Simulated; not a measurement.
The numbers below are computed, except where a source is named.
Species: Cm37+. Configuration: [Kr] 4d10 4f13. Level of theory: Dirac Kohn-Sham, LB94 model potential, spin-unpolarised, spherical densities, finite nucleus; open shells fill j = l - 1/2 first; Fermi nuclear charge, rms radius 5.8153 fm (a radial shooting solver on a logarithmic mesh with Libxc functionals).

Spin-orbit splittings of the eigenvalues, e(l+1/2) - e(l-1/2), with zeta = 2 splitting/(2l+1) and mean radii in bohr:

shell,occ.,splitting (eV),zeta (eV),<r> j=l-1/2,<r> j=l+1/2
2p,6,4779,3186,0.04241,0.05321
3p,6,1118,745.2,0.1286,0.1478
3d,10,222.2,88.86,0.1270,0.1326
4p,6,306.8,204.5,0.2915,0.3270
4d,10,57.08,22.83,0.3194,0.3294
4f,13,16.25,4.641,0.3081,0.3127

Run time: the run behind this needed 0.17 s (wall time) on one thread (processor not recorded).
